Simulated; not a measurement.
Results of a calculation; reference values are marked as such.
Problem. Coulomb parameter of the 5f shell of the einsteinium ion Es2+ in the model configuration [Rn] 5f9 7p2, as a second difference U = [E(n + 0.5) + E(n - 0.5) - 2 E(n)] / (0.5)^2 with all orbitals relaxed. "Bare": the charge of the atom changes with n. "Screened": the 7p shell takes up the change at fixed total charge, which measures U(5f,5f) + U(7p,7p) - 2 U(5f,7p). Code: a radial shooting solver on a logarithmic mesh with Libxc functionals. Model: scalar-relativistic Kohn-Sham, SCAN, spin-unpolarised, spherical densities, finite nucleus; meta-GGA in the generalised Kohn-Sham scheme; Fermi nuclear charge, rms radius 5.85 fm (estimated from 0.836 A^(1/3) + 0.57 fm). Estimate both.

Solution. U(bare) = 15.194 eV, U(screened by 7p) = 6.544 eV, against the Slater integral F0(5f,5f) = 23.403 eV with frozen orbitals.

Cost: 5 timed runs behind this took 0.15 to 0.16 s of wall time each (median 0.15 s), on one thread of Arm Neoverse V2. The hosts were shared with other jobs.
